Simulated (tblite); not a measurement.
C₅H₄F₃O₃P.
Numbering: `[O:1]=[P@@:2]([OH:3])([c:4]1[cH:5][cH:6][cH:7][o:8]1)[C:9]([F:10])([F:11])[F:12]` (hydrogens: H13 on O3; H14 on C5; H15 on C6; H16 on C7)

Computed with GFN2-xTB (tblite), gas phase: L-BFGS steps from a force-field or distance-geometry start until the largest atomic force falls under 0.01 eV/Å.

Step 9: E = -1135.4246 eV
```
atom  x, y, z in Å  |  force x, y, z in eV/Å
O1     -1.5948    1.1275    1.6830   -0.017  -0.143  -0.123
P2     -1.3283    0.4859    0.4000    0.091   0.078  -0.045
O3     -2.0192    1.1450   -0.8702   -0.102   0.005  -0.131
C4      0.4028    0.3039   -0.0203    0.064  -0.073  -0.009
C5      1.4360    0.1723    0.8612    0.108   0.000   0.097
C6      2.6136    0.1382    0.0845   -0.062   0.009  -0.006
C7      2.2001    0.2417   -1.2144    0.017   0.023   0.080
O8      0.8658    0.3378   -1.2897    0.057   0.048   0.028
C9     -2.0045   -1.2680    0.2600    0.032   0.014   0.039
F10    -1.7669   -1.8684   -0.9060   -0.009   0.080  -0.035
F11    -1.3586   -1.9841    1.1940   -0.019  -0.032   0.041
F12    -3.3053   -1.3615    0.5061   -0.028   0.045   0.000
H13    -1.8254    2.0840   -0.9384   -0.131  -0.002   0.016
H14     1.3037    0.1113    1.9209    0.161   0.022   0.063
H15     3.6180    0.0650    0.4529   -0.057  -0.036  -0.097
H16     2.7553    0.2784   -2.1352   -0.103  -0.038   0.083
```

Step 10: E = -1135.4298 eV
```
atom  x, y, z in Å  |  force x, y, z in eV/Å
O1     -1.5995    1.1267    1.6829    0.020  -0.159  -0.172
P2     -1.3249    0.4869    0.3997   -0.018   0.050   0.000
O3     -2.0186    1.1436   -0.8711   -0.083  -0.028  -0.132
C4      0.4082    0.3054   -0.0159    0.026  -0.055   0.015
C5      1.4433    0.1741    0.8647    0.013  -0.012   0.078
C6      2.6163    0.1372    0.0847    0.053   0.003   0.041
C7      2.2021    0.2409   -1.2118   -0.007   0.041  -0.017
O8      0.8688    0.3407   -1.2857    0.026   0.028   0.031
C9     -2.0094   -1.2699    0.2586    0.061   0.060   0.027
F10    -1.7716   -1.8678   -0.9113   -0.018   0.089   0.087
F11    -1.3580   -1.9809    1.1966   -0.101  -0.019  -0.063
F12    -3.3127   -1.3636    0.5034    0.111   0.042  -0.004
H13    -1.8417    2.0851   -0.9431   -0.111   0.013   0.031
H14     1.3135    0.1117    1.9239    0.156   0.023   0.084
H15     3.6223    0.0622    0.4471   -0.043  -0.037  -0.075
H16     2.7542    0.2766   -2.1339   -0.083  -0.037   0.070
```

**Question.** Estimate the geometry and energy of step 11. (The exact step hangs on the optimiser's Hessian estimate; all steps are aligned on step 10, rigid shifts and turns removed.)

**Answer.** E = -1135.4350 eV, largest force 0.208 eV/Å
```
atom  x, y, z in Å  |  force x, y, z in eV/Å
O1     -1.6038    1.1232    1.6805    0.038  -0.123  -0.154
P2     -1.3216    0.4881    0.3971   -0.108  -0.005  -0.007
O3     -2.0199    1.1420   -0.8746   -0.038  -0.055  -0.107
C4      0.4142    0.3055   -0.0110   -0.060  -0.014   0.009
C5      1.4501    0.1756    0.8689   -0.007  -0.030   0.085
C6      2.6198    0.1363    0.0865    0.015   0.013  -0.055
C7      2.2037    0.2410   -1.2100   -0.017   0.039   0.076
O8      0.8722    0.3440   -1.2813   -0.021   0.002   0.038
C9     -2.0127   -1.2704    0.2580    0.071   0.095   0.003
F10    -1.7760   -1.8652   -0.9153   -0.013   0.077   0.158
F11    -1.3591   -1.9786    1.1985   -0.148  -0.013  -0.133
F12    -3.3181   -1.3644    0.5009    0.202   0.049   0.000
H13    -1.8595    2.0862   -0.9469   -0.098   0.016   0.042
H14     1.3263    0.1127    1.9288    0.138   0.022   0.079
H15     3.6254    0.0588    0.4398    0.060  -0.044  -0.014
H16     2.7513    0.2741   -2.1312   -0.015  -0.029  -0.020
```

The energy changes by -0.0052 eV. The first-order estimate −F·Δx gives -0.0071 eV and the mean of the old and new forces, exact on a quadratic surface, -0.0052 eV. The step makes an angle of 61° with the force vector and moves no atom by more than 0.018 Å.
